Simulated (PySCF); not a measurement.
Point groups of optimised structures. Level of theory: PBE0/pcSseg-1 in PySCF (dipole) on a GFN2-xTB geometry, gas phase. The symmetry is that of the one conformer found, every atom within 0.08 Å of its image; none is proved a minimum here.

**Question.** Point group, rotor type and polarity of `FC(F)([C@]12C[C@@](C1)(Cl)C2)F`?

**Answer.** C3v; prolate symmetric top; symmetry number 3; 6 operations, which sort the 16 atoms into 7 sets; dipole 0.64 D, along the axis.

**Question.** `[CH:1]#[C:2][C:3](=[CH2:4])[O:5][SiH3:6]` with C2–C3–O5–Si6 0°, H–Si6–O5–C3 60° (nearest H): symmetry, top, dipole?

**Answer.** Cs; asymmetric top; symmetry number 1; 2 operations, which sort the 12 atoms into 11 sets; dipole 1.07 D, in the ab plane, which is the mirror; heavy atoms equivalent by symmetry: none.

**Question.** Point group, rotor type and polarity of `[CH3:1][C@@H:2]1[CH2:3][CH2:4][C@@H:5]([F:6])[O:7]1` with C1–C2–C3–C4 -100°, C2–C3–C4–C5 -32°, C3–C4–C5–F6 -84°, C4–C5–O7–C2 -24°?

**Answer.** C1; asymmetric top; symmetry number 1; this conformer is chiral (no improper operation); dipole 2.65 D; A, B, C = 5008, 2146, 1832 MHz.

Cost: 3 timed runs behind this (PBE0/pcSseg-1 NMR shielding; inputs of 12 to 16 atoms) needed 12 to 64 s of wall time each, on one thread of Arm Neoverse N1 or Arm Neoverse V1 (where recorded). Some hosts were shared with other jobs.
